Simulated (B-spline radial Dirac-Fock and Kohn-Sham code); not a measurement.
**Neutral rutherfordium: differential elastic cross section for electrons at 100 keV**

Model: relativistic (Dirac) partial waves in the static field of the Dirac-Fock atom with Furness-McCarthy exchange, without polarisation or absorption potentials. Program: an atomic code on a B-spline grid.

The run's input, task.json:

```json
{"items": [{
  "Z": 104,
  "q": 0,
  "cfg": [[1, 0, 2], [2, 0, 2], [2, 1, 6], [3, 0, 2], [3, 1, 6], [3, 2, 10], [4, 0, 2], [4, 1, 6], [4, 2, 10], [4, 3, 14], [5, 0, 2], [5, 1, 6], [5, 2, 10], [5, 3, 14], [6, 0, 2], [6, 1, 6], [6, 2, 2], [7, 0, 2]],
  "A": 267,
  "rrms": 5.9532,
  "do": "elastic",
  "energies": [[100000, 0]],
  "theta": [0, 1, 2, 3, 5, 7, 10, 15, 20, 25, 30, 40, 50, 60, 70, 80, 90, 100, 110, 120, 130, 140, 150, 160, 170, 180]
}]}
```

Launch: `python xray2_run.py task.json out`

```csv
θ (°),dσ/dΩ (Å²/sr),Sherman function
0,282,0.000
1,59.2,0.000
2,14.4,0.000
3,4.74,0.000
5,0.992,0.000
7,0.344,0.000
10,0.108,0.000
15,0.0290,-0.002
20,0.0109,-0.002
25,0.00490,0.006
30,0.00254,0.023
40,0.000906,0.080
50,0.000432,0.124
60,0.000257,0.098
70,0.000179,-0.008
80,0.000137,-0.163
90,0.000112,-0.328
100,9.58e-05,-0.472
110,8.46e-05,-0.573
120,7.69e-05,-0.621
130,7.15e-05,-0.612
140,6.79e-05,-0.552
150,6.54e-05,-0.449
160,6.39e-05,-0.316
170,6.31e-05,-0.163
180,6.28e-05,0.000
```

The total elastic cross section is 0.305 Å², the first transport cross section 0.00233 Å² and the second, weighted with (3/2) sin²θ, 0.00470 Å². The mean deflection is ⟨1 − cos θ⟩ = 0.00766, and 0.17 % of the collisions scatter beyond 90°.

Phase shifts modulo π (rad) for κ = −1 to −5: -0.863, 0.729, -0.008, -0.481, -0.820.

Values without a named source are computed, but for edge energies of neutral atoms, which are taken from tables.
